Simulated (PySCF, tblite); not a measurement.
Isomers of C5H10OSSi. All values are computed: GFN2-xTB (tblite) harmonic vibrations without scaling, gas phase. Errors from tens to a few hundred cm⁻¹ against measured bands are possible. Modes of hydrogen on silicon and sulfur can be 10 to 20 % off. One conformer each.

Electronic energies: PBE0/pcSseg-1 single points on the GFN2-xTB geometries (PySCF, gas phase).

| SMILES | electronic energy, lowest = 0 (kcal/mol) |
| --- | --- |
| C=CCO[Si@@H](S)C=C | 26.4 |
| C/C=C/[Si@@H]1OCCS1 | 0.0 |
| C=C(C)[SiH2]OC(C)=S | 23.1 |

Problem. How do GFN2-xTB zero-point energies change the relative energies?

Solution. 
```
             SMILES  ZPE (kcal/mol)  of it from modes above 1550 cm⁻¹  electronic (kcal/mol)  with ZPE, lowest = 0 (kcal/mol)  lowest mode (cm⁻¹)  rings
C/C=C/[Si@@H]1OCCS1            87.3                              44.3                    0.0                              0.0                  33      1
C=C(C)[SiH2]OC(C)=S            84.0                              43.7                   23.1                             19.9                  35      0
 C=CCO[Si@@H](S)C=C            83.2                              46.4                   26.4                             22.3                  21      0
```

The zero-point energies span 4.1 kcal/mol, from `C=CCO[Si@@H](S)C=C` to `C/C=C/[Si@@H]1OCCS1`. The order is unchanged.

Problem. And how do the electronic energies of GFN2-xTB itself compare?

Solution. `C/C=C/[Si@@H]1OCCS1` 0.0; `C=C(C)[SiH2]OC(C)=S` 15.9; `C=CCO[Si@@H](S)C=C` 29.8 kcal/mol, lowest = 0. Against the energies above, taken from the same isomer `C/C=C/[Si@@H]1OCCS1`, the largest difference is 7.2 kcal/mol.

Wall-clock times with 18 atoms in the input: PBE0/pcSseg-1 NMR shielding in PySCF (3 runs), 49 s to 2 min each. They ran on one thread of various Arm Neoverse and Intel Xeon processors. Each time covers all that its run computed. The hosts were shared with other jobs.
